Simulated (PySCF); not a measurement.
Ionisation of `CC(C)Sc1ccccc1` (C9H12S)

Parent: `CC(C)Sc1ccccc1` (C9H12S). Optimised structure (Å), atoms numbered from 1:
```
C    -2.0733    1.0711   -0.6285
C    -2.1190    0.2383    0.6408
C    -2.1064   -1.2550    0.3640
S    -0.8252    0.7385    1.8546
C     0.6697    0.3386    0.9777
C     1.2577   -0.9239    1.1240
C     2.4403   -1.2301    0.4532
C     3.0500   -0.2763   -0.3613
C     2.4777    0.9880   -0.4987
C     1.2949    1.2971    0.1707
H    -2.1207    2.1462   -0.4035
H    -2.9211    0.8144   -1.2845
H    -1.1469    0.8777   -1.1916
H    -3.0314    0.4927    1.2071
H    -2.1781   -1.8347    1.2954
H    -1.1813   -1.5506   -0.1553
H    -2.9544   -1.5303   -0.2840
H     0.7788   -1.6598    1.7734
H     2.8908   -2.2185    0.5717
H     3.9782   -0.5168   -0.8849
H     2.9578    1.7414   -1.1278
H     0.8455    2.2880    0.0789
```

Level of theory: ωB97X-D3(BJ)/ma-def2-SVP single points in PySCF, grid level 2; every species was optimised with PBE0-D3(BJ)/def2-SVP. The prefix ma- adds one diffuse s and one diffuse p function on all atoms but H. Zero-point and thermal terms (298.15 K, 1 bar) come from unscaled GFN2-xTB harmonic frequencies, with soft modes damped to free rotors in the entropy. These were taken at the GFN2-xTB minima.

Frontier levels of the parent: HOMO -8.97 eV, LUMO 1.18 eV.

Oxidation to the radical cation:
* Vertical ionisation energy (electronic): 8.63 eV
* Adiabatic ionisation energy (with zero-point energy): 7.92 eV
* Adiabatic, electronic part: 7.96 eV
* Vertical gap at the product's structure: 7.67 eV
* Inner reorganisation energy (four-point): 956 meV
* Relaxation of product / of parent: 664 / 292 meV
* ⟨S²⟩ of the product: 0.785
* Largest spin populations: S4 0.56, C8 0.28, C10 0.18, C6 0.14
* Largest changes of atomic charge: S4 0.45, C8 0.09
* Distances that move most (Å): S4–C5 1.779 → 1.706; C5–C10 1.400 → 1.428; C5–C6 1.400 → 1.420; C6–C7 1.394 → 1.379
* Potential in DMF: 6.03 V absolute (solvation -18 → -197 kJ/mol)

Solvents are IEF-PCM continua (electrostatics only, gas-phase structures); absolute potentials refer to an electron at rest in vacuum.

Measured values (NIST Chemistry WebBook, evaluated or the median of agreeing entries): vertical ionisation energy 8.46 eV (computed 8.63, difference 0.17); adiabatic ionisation energy 7.90 eV (computed 7.92, difference 0.02).

Note: ma-def2-SVP is a small basis, whose errors can reach tens of kJ/mol.

Run time: the PySCF run behind this (22 atoms in its input) took 10 min (wall time) on one thread of Arm Neoverse V1, with a peak memory of 1.5 GiB. The host was shared, so the time is rough.
